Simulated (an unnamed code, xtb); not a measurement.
Species: BN (charge 0, triplet). SMILES: B#N

Atoms: B1, N2. Bonds: B1-N2.

Optimised bond lengths (Å) and angles (degrees) at several levels: GFN-FF with xtb; GFN2-xTB with xtb; HF/def2-TZVP with the unnamed code; PBE/def2-TZVP with the unnamed code; r2SCAN/def2-TZVP with the unnamed code.

| coordinate | GFN-FF | GFN2-xTB | HF/def2-TZVP | PBE/def2-TZVP | r2SCAN/def2-TZVP |
|---|---|---|---|---|---|
| B1-N2 | 1.369 | 1.268 | 1.288 | 1.333 | 1.321 |
